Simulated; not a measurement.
Sg IV, configuration [Rn] 5f14 6d3.

Calculated with a radial shooting solver on a logarithmic mesh with Libxc functionals: Dirac Kohn-Sham, PBE, spin-unpolarised, spherical densities, finite nucleus; open shells are shared between the two j in proportion to 2j + 1; Fermi nuclear charge, rms radius 5.97 fm (estimated from 0.836 A^(1/3) + 0.57 fm).

Energy parts (eV):
total: -1108692.38
kinetic: 1495389.70
electron-nucleus: -2987037.54
Hartree: 400045.07
exchange-correlation: -17089.61

Orbitals (lengths in bohr, moments of r in powers of bohr; r(max) is where P^2 peaks):
orbital,occ.,eigenvalue (eV),<r^4>,r(max),<1/r>
1s1/2,2,-165144.2,8.828e-08,0.006081,162.6
2s1/2,2,-32699.31,0.00001101,0.03845,42.71
2p1/2,2,-31768.51,5.923e-06,0.02596,42.99
2p3/2,4,-23797.77,0.00001509,0.03692,26.91
3s1/2,2,-8636.102,0.0003930,0.1098,15.19
3p1/2,2,-8190.679,0.0003217,0.1004,15.16
3p3/2,4,-6288.044,0.0006321,0.1218,10.88
3d3/2,4,-5589.792,0.0003853,0.09254,10.79
3d5/2,6,-5242.936,0.0004606,0.09793,10.07
4s1/2,2,-2401.539,0.007492,0.2432,6.495
4p1/2,2,-2188.378,0.007322,0.2377,6.403
4p3/2,4,-1658.620,0.01318,0.2774,4.944
4d3/2,4,-1324.883,0.01279,0.2636,4.774
4d5/2,6,-1234.579,0.01483,0.2741,4.522
4f5/2,6,-795.2172,0.01285,0.2262,4.298
4f7/2,8,-769.3058,0.01377,0.2307,4.203
5s1/2,2,-602.7316,0.1150,0.4890,2.978
5p1/2,2,-510.9163,0.1288,0.4958,2.871
5p3/2,4,-366.5684,0.2343,0.5726,2.304
5d3/2,4,-232.5620,0.3348,0.5984,2.091
5d5/2,6,-211.5836,0.3952,0.6214,1.987
5f5/2,6,-59.1707,1.343,0.6975,1.543
5f7/2,8,-55.4614,1.518,0.7120,1.500
6s1/2,2,-117.6533,2.433,1.001,1.268
6p1/2,2,-87.8376,3.542,1.067,1.150
6p3/2,4,-62.4717,7.644,1.274,0.9098
6d3/2,1.2,-30.2003,28.46,1.611,0.6607
6d5/2,1.8,-28.3116,35.03,1.699,0.6228

The highest occupied level is 6d5/2 at -28.312 eV. For comparison, the ionisation energy in NIST's Atomic Spectra Database is 35.5 eV (semi-empirical). In exact Kohn-Sham theory the highest level is minus the ionisation energy, but local and semilocal functionals leave it too shallow, through self-interaction and a potential that decays too fast; potentials with the right tail come closer. The density falls to 0.001 e/bohr^3 at r = 3.66 bohr. Summed over all electrons, <r^2> = 51.72 bohr^2, which gives a Langevin (diamagnetic) susceptibility term of -41 x 10^-6 cm^3/mol. The electron density at the nucleus is 2.052e+07 e/bohr^3.

Beside tabulated values, note that spin-unpolarised runs miss the spin-polarisation part of the exchange energy of open shells.

Time and hardware: the calculation behind this took 0.24 s of wall time on one thread (processor not recorded).
